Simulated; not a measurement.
Ac XL, configuration [Kr] 4d10 4f4. All-electron calculation, scalar-relativistic Kohn-Sham, PBEsol, spin-polarised, spherical densities, finite nucleus; open shells are filled with parallel spins first (spin-orbit coupling, left out, can overturn this in heavy ions); Fermi nuclear charge, rms radius 5.6697 fm. Program: a radial shooting solver on a logarithmic mesh with Libxc functionals.

Normalised radial functions P(r) = r R(r), r in bohr:

```
   r/bohr * 4d down (the largest magnitude, 1.94, reaches the edge; | marks zero)
 0.001308                             *
 0.001663                             *
 0.002131                             *
 0.002709                             *
 0.003444                             *
 0.004378                             *
 0.005566                             *
 0.007075                             *
 0.008995                             *
  0.01143                             *
  0.01454                             |*
  0.01848                             |*
  0.02349                             | *
   0.0301                             |   *
  0.03827                             |      *
  0.04865                             |         *
  0.06185                             |            *
  0.07862                             |               *
  0.09995                             |               *
   0.1271                             |           *
   0.1615                             | *
   0.2053                  *          |
    0.261      *                      |
   0.3345  *                          |
   0.4252       *                     |
   0.5406                *            |
   0.6872                        *    |
   0.8736                            *|
    1.111                             *
```

4d down: eigenvalue -2009.1 eV, 1 radial node at r = 0.169 bohr, <r> = 0.344 bohr, 90 % of the charge inside 0.503 bohr.

Cost: the run behind this took 0.17 s of wall time on one thread (processor not recorded).
